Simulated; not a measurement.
A set of 12 reactions (isomerisation), with CCSD(T)/CBS values in kJ/mol:

```json
{"reaction": "`SC1OC[SiH2]1` → `S[SiH]1CCO1`", "ΔE": "-274.7"}
{"reaction": "`OC1BC=C1` → `BC1OC1=C`", "ΔE": "100.5"}
{"reaction": "`C[C]1([SiH3])[AlH][S]1` → `C=C[SiH2][S][AlH2]`", "ΔE": "-111.4"}
{"reaction": "`[BH3-]C#[N+]C` → `BNC=C`", "ΔE": "-142.9"}
{"reaction": "`[BH3-]C#[N+]C` → `BC(C)=N`", "ΔE": "0.9"}
{"reaction": "`C1=NCCS1` → `CC1=C(N)S1`", "ΔE": "180.4"}
{"reaction": "`OC(O)[SiH3]` → `C[SiH](O)O`", "ΔE": "-382.2"}
{"reaction": "`F[B]1[CH2][AlH]1` → `[F][Al]1[BH][CH2]1`", "ΔE": "-85.5"}
{"reaction": "`C[Se]B1CO1` → `CB(O)C=[Se]`", "ΔE": "-78.6"}
{"reaction": "`C=[CH][AlH][NH2]` → `[CH3][AlH][CH]=N`", "ΔE": "127.8"}
{"reaction": "`BN=CC` → `BC(C)=N`", "ΔE": "119.4"}
{"reaction": "`C#CCCCC` → `C1C[C@@H]2C[C@@H]2C1`", "ΔE": "-93.2"}
```

Program: an electronic-structure code. Geometries: PBE0-D4/def2-TZVP. ΔE: electronic, gas phase. CBS: MP2 limit from def2 TZ/QZ plus the TZ coupled-cluster correction, frozen cores. Functionals use def2-TZVPP. For Se outer-core shells are correlated without core-valence functions, which leaves a few kJ/mol of doubt a bond. Scalar relativity is left out up to krypton. One conformer a species, not always the lowest. Close contacts that the SMILES don't draw, and that count in the energies: H···Al 1.99 Å in `F[B]1[CH2][AlH]1`.

Give the mean, mean absolute and largest difference (level minus CCSD(T)/CBS, kJ/mol) for: r2SCAN-D4, ωB97X-V, ωB97M-V, PBE, r2SCAN, PBE0, MP2/def2-TZVPP, SCS-MP2/def2-TZVPP, CCSD/def2-TZVPP, CCSD(T)/def2-TZVPP, HF/def2-QZVPP, MP2/def2-QZVPP, MP2/CBS(def2), CCSD/CBS(def2). (Estimate.)

The calculation gave: 
```csv
level,mean,mean absolute,largest
r2SCAN-D4,4.4,11.0,19.1
ωB97X-V,2.9,10.6,-27.7
ωB97M-V,2.5,6.8,14.1
PBE,8.8,18.9,33.1
r2SCAN,4.5,11.0,19.3
PBE0,4.9,13.8,-31.8
MP2/def2-TZVPP,0.7,6.8,-11.3
SCS-MP2/def2-TZVPP,1.2,3.8,9.1
CCSD/def2-TZVPP,0.4,3.5,6.2
CCSD(T)/def2-TZVPP,1.5,3.6,6.8
HF/def2-QZVPP,-3.7,11.2,-40.1
MP2/def2-QZVPP,-0.4,7.5,-15.5
MP2/CBS(def2),-0.8,7.7,-17.5
CCSD/CBS(def2),-1.1,2.1,-5.3
```

The largest T1 diagnostic in the set is 0.015, for `BC(C)=N` (customary mark 0.02).

CCSD(T)/CBS is a level of theory with its own doubt, and the functionals carry their triple-zeta basis error, so these figures describe this set and don't rank the functionals.

Wall-clock times of runs on species here (7 to 16 atoms): PBE0-D4/def2-TZVPP single point (22 runs), 1.3 to 13 s each on 2 to 4 threads, plus one NVIDIA H100 GPU for 2 of the runs; B97M-V/def2-TZVPP single point (15 runs), 3.3 to 14 s each on 2 to 4 threads, plus one NVIDIA H100 GPU for 2 of the runs; MP2/def2-QZVPP single point (22 runs), 6 to 41 s each on 2 to 4 threads, plus one NVIDIA H100 GPU for 2 of the runs; PBE0-D4/def2-TZVP vibrational analysis (15 runs), 56 s to 3.2 min each on 2 to 4 threads, plus one NVIDIA H100 GPU for 2 of the runs. They ran on various AMD EPYC, Arm Neoverse and Intel Xeon processors (where recorded). Some hosts and some GPUs were shared, and the program was a development build.
